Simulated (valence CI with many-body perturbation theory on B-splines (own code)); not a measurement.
E1 transitions of Bk⁶⁴⁺

Calculated by relativistic CI+MBPT: five valence electrons over a frozen Dirac-Fock core [Ar] 3d10, a basis of 9 s, 9 p, 8 d, 6 f, 3 g, 1 h functions for each j, with the one-electron correlation potential Σ1, the two-electron term Σ2, the three-electron term Σ3, Breit, model QED; selected CI, second order for the rest (own B-spline code, finite nucleus).

No measured spectrum was set against this ion. As an estimate, large intervals hold to a few tenths of a per cent, small ones and those within an open d or f shell to about a per cent. Among the levels kept, up to 520 cm⁻¹ of a level comes from second order outside the variational space, and about a tenth of that is noise between levels of different J, which matters for small intervals.

Lines 151 to 200 of 221 in falling wavelength, among levels below 1012.3 eV, chosen from the strongest by gf and those to the six lowest levels. Wavelengths and rates use the calculated energies. Electric multipoles are in the length gauge, E1 and E2 with the static RPA response of the core. Weak lines are less certain than strong ones. Lines between different terms over intervals too small for the method are left out, as are lines whose strength nearly cancels. Where a level lies close to another of its J and parity, the split of strength between their lines is uncertain. The highest levels of a list are the least certain.

Levels are named by their leading jj configuration (3d3/2^4 stands for four electrons in 3d with j = 3/2), which in mixed levels can hold well under half, so a name can repeat and another be missing. Letters in brackets count levels of one name in rising energy.

```
λ vac (nm)                               Upper                       Lower   A (s⁻¹)  S (a.u.)
     2.577      (4s 4p1/2^2 4p3/2 4d3/2) J=7/2  (4s^2 4p1/2^2 4d5/2) J=5/2  5.35e+10  3.62e-03
     2.508  (4s 4p1/2^2 4p3/2 4d3/2) J=3/2 [b]  (4s^2 4p1/2^2 4d5/2) J=5/2  6.48e+09  2.02e-04
     2.496                (4s^2 4p3/2^3) J=3/2  (4s^2 4p1/2^2 4d5/2) J=5/2  1.74e+09  5.35e-05
     2.468  (4s 4p1/2^2 4p3/2 4d3/2) J=5/2 [b]  (4s^2 4p1/2^2 4d5/2) J=5/2  5.79e+09  2.58e-04
     2.236          (4s^2 4p1/2 4d3/2^2) J=5/2  (4s^2 4p1/2^2 4d5/2) J=5/2  3.93e+06  1.30e-07
     2.219        (4s 4p1/2 4p3/2^3) J=3/2 [a]  (4s^2 4p1/2 4p3/2^2) J=1/2  7.53e+10  1.62e-03
     2.186  (4s 4p1/2^2 4p3/2 4d3/2) J=5/2 [a]  (4s^2 4p1/2^2 4d3/2) J=3/2  2.33e+10  7.21e-04
     2.183  (4s 4p1/2^2 4p3/2 4d3/2) J=3/2 [a]  (4s^2 4p1/2^2 4d3/2) J=3/2  1.66e+11  3.42e-03
     2.182  (4s 4p1/2^2 4p3/2 4d5/2) J=5/2 [a]  (4s^2 4p1/2^2 4d5/2) J=5/2  7.43e+11  2.29e-02
     2.181  (4s 4p1/2^2 4p3/2 4d3/2) J=1/2 [a]  (4s^2 4p1/2^2 4d3/2) J=3/2  5.75e+09  5.89e-05
     2.179        (4s 4p1/2 4p3/2^3) J=3/2 [a]  (4s^2 4p1/2 4p3/2^2) J=5/2  1.23e+11  2.51e-03
     2.174          (4s 4p1/2^2 4p3/2^2) J=5/2  (4s^2 4p1/2^2 4p3/2) J=3/2  1.12e+12  3.40e-02
     2.155  (4s 4p1/2^2 4p3/2 4d5/2) J=7/2 [a]  (4s^2 4p1/2^2 4d5/2) J=5/2  2.17e+11  8.56e-03
     2.151        (4s 4p1/2 4p3/2^3) J=3/2 [a]  (4s^2 4p1/2 4p3/2^2) J=3/2  3.66e+12  7.19e-02
     2.149  (4s 4p1/2^2 4p3/2 4d5/2) J=3/2 [a]  (4s^2 4p1/2^2 4d5/2) J=5/2  4.83e+11  9.47e-03
     2.130            (4s 4p1/2 4p3/2^3) J=5/2  (4s^2 4p1/2 4p3/2^2) J=5/2  3.88e+12  1.11e-01
     2.119  (4s 4p1/2^2 4p3/2 4d5/2) J=7/2 [b]  (4s^2 4p1/2^2 4d5/2) J=5/2  3.50e+12  1.31e-01
     2.109            (4s 4p1/2 4p3/2^3) J=1/2  (4s^2 4p1/2 4p3/2^2) J=1/2  3.72e+12  3.44e-02
     2.107          (4s^2 4p1/2 4d3/2^2) J=3/2  (4s^2 4p1/2^2 4d5/2) J=5/2  8.18e+09  1.51e-04
     2.107  (4s 4p1/2^2 4p3/2 4d3/2) J=3/2 [b]  (4s^2 4p1/2^2 4d3/2) J=3/2  2.31e+12  4.26e-02
     2.105        (4s 4p1/2 4p3/2^3) J=3/2 [b]  (4s^2 4p1/2 4p3/2^2) J=1/2  2.00e+12  3.68e-02
     2.102            (4s 4p1/2 4p3/2^3) J=5/2  (4s^2 4p1/2 4p3/2^2) J=3/2  9.80e+10  2.70e-03
     2.099                (4s^2 4p3/2^3) J=3/2  (4s^2 4p1/2^2 4d3/2) J=3/2  4.05e+11  7.39e-03
     2.091          (4s 4p1/2^2 4p3/2^2) J=1/2  (4s^2 4p1/2^2 4p3/2) J=3/2  2.75e+12  2.49e-02
     2.085          (4s 4p1/2^2 4p3/2^2) J=3/2  (4s^2 4p1/2^2 4p3/2) J=3/2  5.13e+12  9.17e-02
     2.080  (4s 4p1/2^2 4p3/2 4d5/2) J=3/2 [b]  (4s^2 4p1/2^2 4d5/2) J=5/2  3.26e+12  5.79e-02
     2.079  (4s 4p1/2^2 4p3/2 4d3/2) J=5/2 [b]  (4s^2 4p1/2^2 4d3/2) J=3/2  5.70e+12  1.52e-01
     2.076  (4s 4p1/2^2 4p3/2 4d3/2) J=1/2 [b]  (4s^2 4p1/2^2 4d3/2) J=3/2  4.54e+12  4.01e-02
     2.069        (4s 4p1/2 4p3/2^3) J=3/2 [b]  (4s^2 4p1/2 4p3/2^2) J=5/2  7.01e+12  1.22e-01
     2.067  (4s 4p1/2^2 4p3/2 4d5/2) J=5/2 [b]  (4s^2 4p1/2^2 4d5/2) J=5/2  2.85e+12  7.46e-02
     2.047            (4s 4p1/2 4p3/2^3) J=1/2  (4s^2 4p1/2 4p3/2^2) J=3/2  5.36e+12  4.54e-02
     2.043        (4s 4p1/2 4p3/2^3) J=3/2 [b]  (4s^2 4p1/2 4p3/2^2) J=3/2  1.94e+10  3.27e-04
     1.937      (4s^2 4p1/2 4d3/2 4d5/2) J=7/2  (4s^2 4p1/2^2 4d5/2) J=5/2  1.19e+08  3.42e-06
     1.929  (4s^2 4p1/2 4p3/2 4d3/2) J=5/2 [a]  (4s^2 4p1/2^2 4p3/2) J=3/2  7.19e+09  1.53e-04
     1.929      (4s^2 4p1/2 4d3/2 4d5/2) J=5/2  (4s^2 4p1/2^2 4d5/2) J=5/2  2.53e+11  5.37e-03
     1.925  (4s^2 4p1/2 4p3/2 4d3/2) J=3/2 [a]  (4s^2 4p1/2^2 4p3/2) J=3/2  4.94e+11  6.96e-03
     1.925  (4s^2 4p1/2 4p3/2 4d3/2) J=1/2 [a]  (4s^2 4p1/2^2 4p3/2) J=3/2  2.87e+09  2.02e-05
     1.916  (4s^2 4p1/2 4d3/2 4d5/2) J=3/2 [a]  (4s^2 4p1/2^2 4d5/2) J=5/2  9.59e+10  1.33e-03
     1.912          (4s^2 4p1/2 4d3/2^2) J=5/2  (4s^2 4p1/2^2 4d3/2) J=3/2  4.23e+12  8.75e-02
     1.873  (4s 4p1/2^2 4p3/2 4d5/2) J=5/2 [a]  (4s^2 4p1/2^2 4d3/2) J=3/2  4.03e+08  7.83e-06
     1.864  (4s^2 4p1/2 4p3/2 4f5/2) J=7/2 [a]  (4s^2 4p1/2^2 4d5/2) J=5/2  5.52e+12  1.41e-01
     1.863  (4s^2 4p1/2 4p3/2 4f5/2) J=5/2 [a]  (4s^2 4p1/2^2 4d5/2) J=5/2  1.24e+12  2.38e-02
     1.861  (4s^2 4p1/2 4p3/2 4f5/2) J=7/2 [b]  (4s^2 4p1/2^2 4d5/2) J=5/2  2.55e+12  6.48e-02
     1.855  (4s^2 4p1/2 4p3/2 4f5/2) J=5/2 [b]  (4s^2 4p1/2^2 4d5/2) J=5/2  6.96e+12  1.32e-01
     1.855      (4s^2 4p1/2 4p3/2 4f5/2) J=3/2  (4s^2 4p1/2^2 4d5/2) J=5/2  2.47e+11  3.12e-03
     1.848  (4s 4p1/2^2 4p3/2 4d5/2) J=3/2 [a]  (4s^2 4p1/2^2 4d3/2) J=3/2  1.88e+11  2.34e-03
     1.843  (4s^2 4p1/2 4p3/2 4d3/2) J=5/2 [b]  (4s^2 4p1/2^2 4p3/2) J=3/2  1.09e+13  2.03e-01
     1.835          (4s^2 4p1/2 4d3/2^2) J=1/2  (4s^2 4p1/2^2 4d3/2) J=3/2  1.02e+13  6.22e-02
     1.834  (4s^2 4p1/2 4p3/2 4d3/2) J=3/2 [b]  (4s^2 4p1/2^2 4p3/2) J=3/2  1.56e+13  1.91e-01
     1.832  (4s^2 4p1/2 4d3/2 4d5/2) J=3/2 [b]  (4s^2 4p1/2^2 4d5/2) J=5/2  1.05e+13  1.27e-01
```

The run behind this took 4.3 min of wall time on one thread of Arm Neoverse V1. The host was shared with other jobs, which can slow a run.
